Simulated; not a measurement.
Basis-set extrapolation for `BN([SiH3])[SiH2]C` (PBE0-D4/def2-TZVP geometry, frozen core). Multiplicity 1, RHF reference.

```json
{"": "HF", "def2-TZVPP": "-700.845991", "def2-QZVPP": "-700.870740"}
{"": "MP2 correlation", "def2-TZVPP": "-0.744543", "def2-QZVPP": "-0.795071"}
{"": "CCSD(T) correlation", "def2-TZVPP": "-0.842516", "def2-QZVPP": "not run"}
```

Energies in hartree. Use E(X) = E(∞) + A·exp(−7.88·√X) for Hartree–Fock and E(X) = E(∞) + B·X^(−2.97) for correlation, with X = 3 and 4, and add CCSD(T) minus MP2 of the smaller set to the MP2 limit.

Task: What is the CCSD(T) energy at the basis-set limit?

Result: HF limit: -700.870740 + (-0.024749) × 0.13774 = -700.87415. MP2 limit: -0.795071 + (-0.050528) × 0.74074 = -0.83250. Higher-order term: -0.842516 − (-0.744543) = -0.09797. Total: -701.80462 hartree, 304.9 kJ/mol below CCSD(T)/def2-TZVPP.

Wall-clock time of a run on this molecule: PBE0-D4/def2-TZVP vibrational analysis, 90 s. It ran on one NVIDIA H100 GPU, with 2 threads of AMD EPYC 7R13. Shared host and GPU; development build.
